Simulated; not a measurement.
The numbers below are computed, except where a source is named.
Correlation energies from several functionals, in hartree. Species: Cn [Rn] 5f14 6d10 7s2; Al2+ [Ne] 3s1; Sc3+ [Ar]; He [He]. Code: a radial shooting solver on a logarithmic mesh with Libxc functionals. Model: non-relativistic Kohn-Sham, LDA (Slater exchange, Perdew-Wang correlation), spin-polarised, spherical densities, point nucleus. Every spin shell is full or empty, so the densities are truly spherical. Functionals are evaluated on that one density, not self-consistently.

PW92: Cn -12.205; Al2+ -0.87670; Sc3+ -1.5503; He -0.11108
PZ: Cn -12.223; Al2+ -0.87355; Sc3+ -1.5473; He -0.11091
Wigner: Cn -6.0873; Al2+ -0.54277; Sc3+ -0.95259; He -0.095367
PBEsol: Cn -8.2423; Al2+ -0.46376; Sc3+ -0.87375; He -0.051556
P86: Cn -8.2934; Al2+ -0.44032; Sc3+ -0.85975; He -0.043080
OP (B88): Cn -6.1751; Al2+ -0.43145; Sc3+ -0.78416; He -0.050864
TPSS: Cn -7.4146; Al2+ -0.39314; Sc3+ -0.75735; He -0.042303
r2SCAN: Cn -7.4781; Al2+ -0.39347; Sc3+ -0.74524; He -0.037642

Run times: 4 timed runs behind this needed 0.11 to 0.52 s of wall time each, on one thread (processor not recorded).
